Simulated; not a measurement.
Program: an electronic-structure code.

The input (input.yaml):

```yaml
accuracy: low
crystal:
  lattice:
    - [8.400453, 0.0, 0.0]
    - [0.0, 8.400453, 0.0]
    - [0.0, 0.0, 8.400453]
  atoms:
    - { symbol: C, position: [0.89221101, 0.39455586, -0.00458204] }
    - { symbol: C, position: [0.78456661, 0.39200821, 0.13526707] }
    - { symbol: "N", position: [0.70315894, 0.370445, 0.2441945] }
    - { symbol: H, position: [0.96928811, 0.49829809, 0.02919735] }
    - { symbol: H, position: [0.95627659, 0.29022396, -0.02096619] }
    - { symbol: H, position: [0.81984259, 0.40425033, -0.11135509] }
    - { symbol: C, position: [0.50792533, 0.73956422, 0.09966481] }
    - { symbol: C, position: [0.35482833, 0.65729112, 0.14950935] }
    - { symbol: "N", position: [0.24578345, 0.57866725, 0.1805908] }
    - { symbol: H, position: [0.60989313, 0.70164316, 0.16569344] }
    - { symbol: H, position: [0.5255227, 0.72443689, -0.02591537] }
    - { symbol: H, position: [0.49784868, 0.86586107, 0.13800467] }
    - { symbol: C, position: [0.92142, 0.6611208, 0.62356931] }
    - { symbol: C, position: [1.09735334, 0.62769605, 0.63461114] }
    - { symbol: "N", position: [1.23528538, 0.63357203, 0.67226472] }
    - { symbol: H, position: [0.86298589, 0.60423487, 0.52802638] }
    - { symbol: H, position: [0.86323833, 0.64520025, 0.74393152] }
    - { symbol: H, position: [0.91388207, 0.79392674, 0.58898915] }
    - { symbol: "N", position: [0.34564334, 0.9797341, 0.6913921] }
    - { symbol: H, position: [0.45885603, 0.97239701, 0.63374555] }
    - { symbol: H, position: [0.26634669, 1.02513465, 0.60787878] }
    - { symbol: H, position: [0.30952511, 0.86201138, 0.70634729] }
    - { symbol: "N", position: [0.26130273, 0.15092373, 0.22794346] }
    - { symbol: H, position: [0.36497578, 0.17302382, 0.15949283] }
    - { symbol: H, position: [0.23687509, 0.2613956, 0.26176837] }
    - { symbol: H, position: [0.30816278, 0.11776459, 0.33763173] }
    - { symbol: "N", position: [-0.04687627, 1.0120713, 0.04886818] }
    - { symbol: H, position: [0.02022135, 1.00230947, 0.14370477] }
    - { symbol: H, position: [-0.1227118, 0.92103627, 0.08442093] }
    - { symbol: H, position: [0.03264715, 0.95473243, -0.02755226] }
    - { symbol: "N", position: [0.61293586, 0.42194733, 0.57564723] }
    - { symbol: H, position: [0.6536357, 0.34000477, 0.49499272] }
    - { symbol: H, position: [0.60780068, 0.37957329, 0.6887114] }
    - { symbol: H, position: [0.49290398, 0.43446934, 0.5558418] }
    - { symbol: "N", position: [0.06551325, 0.19260203, 0.61547736] }
    - { symbol: H, position: [0.02104094, 0.24769651, 0.52150464] }
    - { symbol: H, position: [-0.02478997, 0.18504957, 0.69547544] }
    - { symbol: H, position: [0.1514313, 0.25756454, 0.66546493] }
basis:
  ecutwfc: 420.0
kpoints:
  mp_grid: { grid: [1, 1, 1] }
hamiltonian:
  xc: pbe
scf:
  occupations: { method: fermi_dirac, width: 0.02 }
  lower_state_search: "off"
  max_iter: 54
md:
  timestep: 0.75
  n_steps: 25
  ensemble: nvt_nose_hoover
  temperature: 500.0
  initial_velocities: maxwell_boltzmann
  seed: 168545
  nose_hoover: { tau: 50.0, chain_length: 3 }
  masses: [{ species: C, mass: 0.0 }]
```

Run as:

```bash
$ dft run input.yaml --threads 1 --pin off --max-ram 3072MiB --backend cpu --events-out ev --progress --plain --runs-dir out
```

Problem. What does the program answer?

Solution. The input was rejected before any iteration.

```
Error: invalid value for `md.masses[].mass`: must be finite and > 0; got 0 u
```

Timing: the PBE dynamics run behind this (38 atoms in its input) lasted 0.02 s of wall time on one thread of Arm Neoverse V1. The host was shared with other jobs. The program was a development build.
